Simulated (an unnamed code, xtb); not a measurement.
## Ranking isomers of C3H8Zn

3 gas-phase structures of C3H8Zn, found in a search over its isomers (lower ones may exist). Each was relaxed with GFN2-xTB; where two conformers were screened, the lower at r2SCAN-D4/def2-SVP is listed:

A. `CC[CH2][ZnH]`, a singlet
B. `C[CH](C)[ZnH]`, a singlet
C. `C[CH2][Zn][CH3]`, a singlet

Estimate their order in r2SCAN-D4/def2-SVP energy at these geometries, lowest first.

Calculated order at r2SCAN-D4/def2-SVP: C (0.0), A (15.0), B (37.1) kJ/mol.

Energies above the lowest of each column, in kJ/mol; the last columns are at PBE0-D3(BJ)/def2-SVP geometries:

| structure | GFN2-xTB | HF/STO-3G | r2SCAN-D4/def2-SVP | PBE0-D3(BJ)/def2-SVP | CCSD(T)/def2-SVP + ΔMP2/def2-TZVPP |
| --- | --- | --- | --- | --- | --- |
| C | 87.1 | 60.6 | 0.0 | 0.0 | 0.0 |
| A | 0.0 | 114.7 | 15.0 | 23.1 | 25.2 |
| B | 12.1 | 0.0 | 37.1 | 32.9 | 36.3 |

CCSD(T)/def2-SVP + ΔMP2/def2-TZVPP puts C lowest; GFN2-xTB picks A, HF/STO-3G picks B. Flexible structures stand in one conformer each, not always the lowest. ΔMP2 is the change of the MP2 energy from the smaller to the larger basis.

Programs: unnamed code, xtb 6.7.1.

Wall time of the runs with 12 atoms in the input: unnamed code (18 runs), 0.48 to 95 s each. They ran on 2 threads of Intel Xeon 6975P-C (Granite Rapids). The hosts were shared, so the times are rough. The unnamed code was a development build.
